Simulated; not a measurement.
All-electron atom: Bh II in [Rn] 5f14 6d3.5 7s2 6f0.5 (fractional occupations, a model configuration). All-electron calculation, Dirac Kohn-Sham, BLYP, spin-unpolarised, spherical densities, finite nucleus; open shells fill j = l - 1/2 first; Fermi nuclear charge, rms radius 5.97 fm (estimated from 0.836 A^(1/3) + 0.57 fm). Program: a radial shooting solver on a logarithmic mesh with Libxc functionals.

Normalised radial functions P(r) = r R(r) (large component), r in bohr:

| r | 6d5/2 |
|---|---|
| 0.001349 | 0.0000 |
| 0.001918 | 0.0001 |
| 0.002728 | 0.0002 |
| 0.00391 | 0.0005 |
| 0.005559 | 0.0012 |
| 0.007905 | 0.0030 |
| 0.01124 | 0.0075 |
| 0.01598 | 0.0176 |
| 0.02273 | 0.0385 |
| 0.03231 | 0.0761 |
| 0.04595 | 0.1293 |
| 0.06533 | 0.1723 |
| 0.0929 | 0.1420 |
| 0.1332 | -0.0195 |
| 0.1893 | -0.2110 |
| 0.2692 | -0.1748 |
| 0.3828 | 0.1556 |
| 0.5443 | 0.3557 |
| 0.7739 | 0.0481 |
| 1.1 | -0.4875 |
| 1.565 | -0.7670 |
| 2.225 | -0.6694 |
| 3.164 | -0.3844 |
| 4.498 | -0.1397 |
| 6.448 | -0.0263 |
| 9.168 | -0.0023 |
| 13.04 | -0.0001 |
| 18.54 | 0.0000 |
| 26.36 | 0.0000 |

6d5/2 (empty): eigenvalue -14.818 eV, 3 radial nodes at r = 0.129, 0.331, 0.799 bohr, <r> = 2.08 bohr, 90 % of the charge inside 3.15 bohr.

The run behind this needed 0.28 s (wall time) on one thread (processor not recorded).
